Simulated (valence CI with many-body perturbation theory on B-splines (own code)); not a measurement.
# No70+: key properties

Computed by valence CI with perturbative core correlation (CI+MBPT): four valence electrons over a frozen Dirac-Fock core [Ar] 3d10, a basis of 11 s, 11 p, 9 d, 7 f, 5 g, 2 h, 1 i functions for each j, with the one-electron correlation potential Σ1, the two-electron term Σ2, the three-electron term Σ3, Breit, model QED; selected CI, second order for the rest (own B-spline code, finite nucleus).

No measured spectrum was set against this ion. As an estimate, large intervals hold to a few tenths of a per cent, small ones and those within an open d or f shell to about a per cent.

Levels are named by their leading jj configuration (3d3/2^4 stands for four electrons in 3d with j = 3/2), which in mixed levels can hold well under half, so a name can repeat and another be missing.

Rates and lifetimes use the calculated energies. Strong lines usually hold to 10 to 20 %, long lifetimes can be off by a factor of two.

What is the ground level?

(4s^2 4p1/2^2) J=0, composition 68 % 4s²4p² ³P + 32 % 4s²4p² ¹S.

What is the ionisation energy?

5753.8 eV; NIST lists 5750 ± 60 eV (theoretical).

Name the longest-lived excited levels whose lifetime is computed, and their main decay.

(4s^2 4p1/2 4p3/2) J=2 at 40.63 Ry lives 6.68 ns, mostly by E2 to (4s^2 4p1/2^2) J=0; (4s^2 4p1/2 4p3/2) J=1 at 40.16 Ry lives 1.07 ns, mostly by M1 to (4s^2 4p1/2^2) J=0.

Where does the other parity begin?

At (4s 4p1/2^2 4p3/2) J=2, 53.33 Ry.

What are the static dipole polarisabilities of the lowest levels?

(4s^2 4p1/2^2) J=0 0.00389 bohr³, of which the core gives 0.000423.

How well does LS coupling describe the low levels?

Among the lowest 20 levels the leading LS term, summed over configurations, holds 54 % on average. For single configurations the figures are 53 % in LS and 99 % in jj coupling. Terms mix most in the J = 2 level at 81.94 Ry, where the leading one holds 26 %.

Run time: the run behind this took 3 min of wall time on one thread of Intel Xeon 6975P-C (Granite Rapids). The host was shared with other jobs, which can slow a run.
